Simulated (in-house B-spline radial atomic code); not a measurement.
Inner levels of seaborgium as electrons are removed. A shift is the extra binding of the orbital against the neutral atom ([Rn] 5f14 6d3/2(4) 7s2). The density at the nucleus is averaged over the nuclear charge. Computed with a radial B-spline atomic code at the basis-set limit: Dirac-Hartree-Fock, jj configuration that fills j = l - 1/2 first, finite nuclei.

For ions that NIST doesn't list, the configuration is carried over from the isoelectronic series.

A number in brackets counts the electrons of a j subshell.

```csv
ion,configuration,shift of 2s1/2 (eV),shift of 3d5/2 (eV),shift of 3p1/2 (eV),radius of 2s1/2 (bohr),radius of 3d5/2 (bohr),radius of 3p1/2 (bohr),Σ<r²> (bohr²),change of density at nucleus (bohr⁻³)
Sg40+,[Kr] 4d10 4f14 5s2 5p1/2(2) 5p3/2(2),1410.98,1381.98,1386.43,0.04468,0.11813,0.10915,4.6938,7270.6
Sg41+,[Kr] 4d10 4f14 5s2 5p1/2(2) 5p3/2(1),1470.43,1438.11,1443.01,0.044678,0.1181,0.10913,4.3521,9011.4
Sg42+,[Kr] 4d10 4f14 5s2 5p1/2(2),1530.52,1494.78,1500.14,0.044676,0.11808,0.10911,4.0167,10782.8
Sg43+,[Kr] 4d10 4f14 5s2 5p1/2(1),1597.41,1557.33,1561.97,0.044673,0.11804,0.10911,3.745,6619.4
Sg44+,[Kr] 4d10 4f14 5s2,1665.01,1620.47,1624.38,0.04467,0.118,0.1091,3.4781,2333.3
Sg45+,[Kr] 4d10 4f14 5s1,1731.81,1684.12,1688.28,0.04467,0.11797,0.10909,3.2205,-29225.1
Sg46+,[Kr] 4d10 4f14,1799.23,1748.3,1752.72,0.044669,0.11794,0.10907,2.967,-61517.2
Sg47+,[Kr] 4d10 4f5/2(6) 4f7/2(7),1895.87,1843.48,1850.25,0.04467,0.11785,0.10905,2.8547,-59849.8
Sg48+,[Kr] 4d10 4f5/2(6) 4f7/2(6),?,?,?,?,?,?,?,?
Sg49+,[Kr] 4d10 4f5/2(6) 4f7/2(5),2093.5,2037.72,2049.49,0.044672,0.11766,0.109,2.6397,-56357.9
Sg50+,[Kr] 4d10 4f5/2(6) 4f7/2(4),2194.47,2136.77,2151.18,0.044673,0.11756,0.10898,2.5367,-54533.5
Sg51+,[Kr] 4d10 4f5/2(6) 4f7/2(3),2296.88,2237.11,2254.25,0.044674,0.11746,0.10895,2.4367,-52657
Sg52+,[Kr] 4d10 4f5/2(6) 4f7/2(2),2400.72,2338.72,2358.68,0.044676,0.11736,0.10893,2.3394,-50727.6
Sg53+,[Kr] 4d10 4f5/2(6) 4f7/2(1),2506,2441.59,2464.47,0.044677,0.11725,0.1089,2.2448,-48746.3
Sg54+,[Kr] 4d10 4f5/2(6),?,?,?,?,?,?,?,?
Sg55+,[Kr] 4d10 4f5/2(5),2722.87,2655.31,2680.11,0.044679,0.11706,0.10881,2.065,-44504.5
Sg56+,[Kr] 4d10 4f5/2(4),?,?,?,?,?,?,?,?
Sg57+,[Kr] 4d10 4f5/2(3),2947.61,2878.5,2901.01,0.044682,0.11688,0.1087,1.8963,-39924
Sg58+,[Kr] 4d10 4f5/2(2),3062.18,2992.11,3013.41,0.044683,0.11678,0.10864,1.8153,-37551.3
```

**Question.** Fill in the row of Sg48+.

**Answer.** shift of 2s1/2 (eV): 1993.97; shift of 3d5/2 (eV): 1939.95; shift of 3p1/2 (eV): 1949.18; radius of 2s1/2 (bohr): 0.044671; radius of 3d5/2 (bohr): 0.11776; radius of 3p1/2 (bohr): 0.10903; Σ<r²> (bohr²): 2.7456; change of density at nucleus (bohr⁻³): -58129.8.

**Question.** Fill in the row of Sg54+.

**Answer.** shift of 2s1/2 (eV): 2612.71; shift of 3d5/2 (eV): 2545.73; shift of 3p1/2 (eV): 2571.62; radius of 2s1/2 (bohr): 0.044678; radius of 3d5/2 (bohr): 0.11714; radius of 3p1/2 (bohr): 0.10887; Σ<r²> (bohr²): 2.1527; change of density at nucleus (bohr⁻³): -46712.7.

**Question.** Fill in the row of Sg56+.

**Answer.** shift of 2s1/2 (eV): 2834.51; shift of 3d5/2 (eV): 2766.23; shift of 3p1/2 (eV): 2789.91; radius of 2s1/2 (bohr): 0.04468; radius of 3d5/2 (bohr): 0.11697; radius of 3p1/2 (bohr): 0.10876; Σ<r²> (bohr²): 1.9795; change of density at nucleus (bohr⁻³): -42241.7.

Time and hardware: 20 timed runs behind this needed 0.49 to 2.5 s of wall time each (median 0.81 s), on one thread (processor not recorded).
